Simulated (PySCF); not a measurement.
An unknown shows these calculated signals:

1H NMR (400 MHz, computed): δ 8.06 (d, 1H), 8.05 (m, 1H), 7.78 (d, 1H), 7.78 (m, 1H), 6.90 (m, 1H), 6.82 (m, 1H).

13C{1H} NMR (computed): δ 135.6 (C), 128.9 (CH), 126.6 (CH), 125.4 (CH), 125.4 (CH), 122.7 (CH), 118.6 (CH).

[PySCF 2.14.0 with density-fitted response routines: σ from GIAO-PBE0/pcSseg-1; geometry from GFN2-xTB; one conformer; no solvent model; non-relativistic]

References, each an isolated molecule treated in the same way: 1H (σref 31.72) and 13C (σref 186.93) against TMS.

Problem. Which of these does the molecule contain: an OH group, a Si–CH3 group, a heteroaromatic ring, an aldehyde?

Solution. 
- An OH group: no.
- A Si–CH3 group: no.
- A heteroaromatic ring: yes.
- An aldehyde: no.

The data belong to `InChI=1S/C7H6N2/c1-2-4-9-6-8-5-7(9)3-1/h1-6H`; they needn't prove each group on their own.

Carbon signals by region: 7 in the sp2 and nitrile region (100–160 ppm).

Shifts are as computed. Against solution values, carbons near 30 ppm lie about +3 ppm off and those near 130 ppm about +5 ppm. Of 1211 compounds with measured shifts, 218 miss one by over three times the rms of a fit or turn the order of signals round; such compounds aren't used in these exercises. No couplings were computed; multiplicities are counted from neighbouring protons, with m where these are inequivalent, close in shift, in a saturated or five-membered ring or joined by F or P, and br s for small geminal =CH2 splittings.

Cost: the PBE0/pcSseg-1 NMR shielding run behind this (15 atoms in its input) took 23 s on one thread (processor not recorded).
